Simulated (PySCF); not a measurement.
C4H4F2O2, SMILES C=C1OC(C(F)F)O1. Geometry: PBE-D3(BJ)/def2-SVP. The structure was generated by enumeration, and PubChem lists no compound with its InChIKey, so it may never have been made. The values are those of a single conformer.

Give the equilibrium geometry at PBE-D3(BJ)/def2-SVP (PySCF confirms it by a frequency run) as Cartesian coordinates in Å, and its point group. (Estimate from the structure and the level; the computed values follow.)

This is not unique; one that fits is point group Cs.
```xyz
12

C      2.9729     0.3970     0.0000
C      1.6952     0.0086     0.0000
O      0.8089    -0.2677    -1.0287
C     -0.1385    -0.5668     0.0000
C     -1.3395     0.3752     0.0000
F     -2.0866     0.1152    -1.1076
F     -2.0866     0.1152     1.1076
O      0.8089    -0.2677     1.0287
H      3.4908     0.5546     0.9531
H      3.4908     0.5546    -0.9531
H     -0.4782    -1.6287     0.0000
H     -1.0282     1.4445     0.0000
```
Charge 0, spin multiplicity 1.
